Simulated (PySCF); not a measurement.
B3LYP has the VWN-RPA correlation part, as in Gaussian. Excitations are Tamm–Dancoff values on a coarser integration grid. The basis has no diffuse functions, so Rydberg states are missing or too high.

Z-matrix (Å, degrees):
```
C
C 1 1.4096
H 2 1.0915 1 119.56
C 2 1.3918 3 119.08 1 179.17
H 4 1.0928 2 119.74 3 0.69
C 4 1.3979 5 120.20 2 179.58
H 6 1.0925 4 120.44 5 0.22
C 6 1.3959 7 120.21 4 179.72
H 8 1.0933 6 118.95 7 0.17
C 8 1.4057 9 119.45 6 -179.97
C 1 1.4659 2 121.27 3 -1.29
C 11 1.3526 1 127.44 2 -11.29
H 12 1.0953 11 120.13 1 -0.88
H 11 1.0956 12 116.45 13 178.72
C 12 1.4504 13 116.30 3 -166.32
C 15 1.3450 12 124.42 13 0.29
H 16 1.0923 15 121.60 12 180.00
H 16 1.0946 17 117.13 15 179.98
H 15 1.0968 16 119.23 17 -0.01
Si 10 1.8861 8 118.09 9 0.71
H 20 1.4910 10 107.84 8 -0.48
H 20 1.4928 21 108.95 9 -121.44
H 20 1.4936 21 108.76 22 -116.84
```
Charge 0, spin multiplicity 1.

Problem. What total energy, HOMO and S1–T1 gap (TDA) does B3LYP-D3(BJ)/def2-TZVP // B3LYP-D3(BJ)/def2-SVP (PySCF) give?

Solution. 
| Property | Result |
|---|---|
| total energy | -677.9642 Ha |
| HOMO | -6.04 eV |
| S1–T1 gap (TDA) | 1.90 eV |
